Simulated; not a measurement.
All-electron atom: neutral cadmium in [Ar] 3d10 4s2 4p5 4d10 5s2 5p1 (not the ground configuration). Method: scalar-relativistic Kohn-Sham, BLYP, spin-polarised, spherical densities, point nucleus; open shells are filled with parallel spins first (spin-orbit coupling, left out, can overturn this in heavy ions); computed with a radial shooting solver on a logarithmic mesh with Libxc functionals.

Local quantities along the radius. ELF = 1/(1 + alpha^2) is the electron localisation function; alpha = (tau - tau_W)/tau_unif compares the Pauli kinetic energy density with that of the uniform gas (summed over spins). tau is taken from the large components.

| r (bohr) | ELF | alpha |
|---|---|---|
| 0.002216 | 0.999 | 0.02381 |
| 0.002579 | 0.999 | 0.02466 |
| 0.002979 | 0.999 | 0.02575 |
| 0.003468 | 0.999 | 0.02727 |
| 0.004037 | 0.999 | 0.02927 |
| 0.0047 | 0.999 | 0.03188 |
| 0.005471 | 0.999 | 0.03532 |
| 0.006319 | 0.998 | 0.03960 |
| 0.007356 | 0.998 | 0.04563 |
| 0.008564 | 0.997 | 0.05386 |
| 0.00997 | 0.996 | 0.06537 |
| 0.01151 | 0.994 | 0.08081 |
| 0.0134 | 0.989 | 0.1046 |
| 0.0156 | 0.981 | 0.1405 |
| 0.01817 | 0.963 | 0.1967 |
| 0.02115 | 0.924 | 0.2863 |
| 0.02442 | 0.850 | 0.4209 |
| 0.02843 | 0.709 | 0.6404 |
| 0.0331 | 0.526 | 0.9499 |
| 0.03853 | 0.376 | 1.288 |
| 0.0445 | 0.315 | 1.475 |
| 0.05181 | 0.341 | 1.390 |
| 0.06031 | 0.453 | 1.099 |
| 0.07021 | 0.603 | 0.8111 |
| 0.08174 | 0.717 | 0.6290 |
| 0.0944 | 0.759 | 0.5633 |
| 0.1099 | 0.729 | 0.6096 |
| 0.1279 | 0.604 | 0.8096 |
| 0.1489 | 0.417 | 1.182 |
| 0.172 | 0.313 | 1.481 |
| 0.2002 | 0.355 | 1.347 |
| 0.2331 | 0.528 | 0.9457 |
| 0.2714 | 0.695 | 0.6627 |
| 0.3159 | 0.767 | 0.5518 |
| 0.3649 | 0.745 | 0.5850 |
| 0.4248 | 0.584 | 0.8446 |
| 0.4945 | 0.295 | 1.546 |
| 0.5757 | 0.185 | 2.099 |
| 0.6648 | 0.325 | 1.440 |
| 0.774 | 0.610 | 0.7993 |
| 0.901 | 0.727 | 0.6121 |
| 1.049 | 0.710 | 0.6390 |
| 1.221 | 0.612 | 0.7955 |
| 1.41 | 0.474 | 1.053 |
| 1.642 | 0.341 | 1.391 |
| 1.911 | 0.274 | 1.627 |
| 2.225 | 0.286 | 1.579 |
| 2.57 | 0.361 | 1.329 |
| 2.992 | 0.471 | 1.060 |
| 3.483 | 0.538 | 0.9265 |
| 4.054 | 0.514 | 0.9730 |
| 4.72 | 0.401 | 1.221 |
| 5.451 | 0.261 | 1.682 |
| 6.346 | 0.136 | 2.518 |
| 7.387 | 0.059 | 3.992 |
| 8.6 | 0.021 | 6.852 |
| 9.932 | 0.006 | 12.69 |
| 11.56 | 0.001 | 28.00 |
| 13.46 | 0.000 | 73.43 |

On this mesh the ELF has minima near r = 0.045, 0.17, 0.58, 1.9 bohr, which separate the shells, and maxima near 0.094 (0.76), 0.32 (0.77), 0.90 (0.73), 3.5 (0.54).

The run behind this took 0.23 s of wall time on one thread of Arm Neoverse V2. The host was shared with other jobs, which can slow a run.
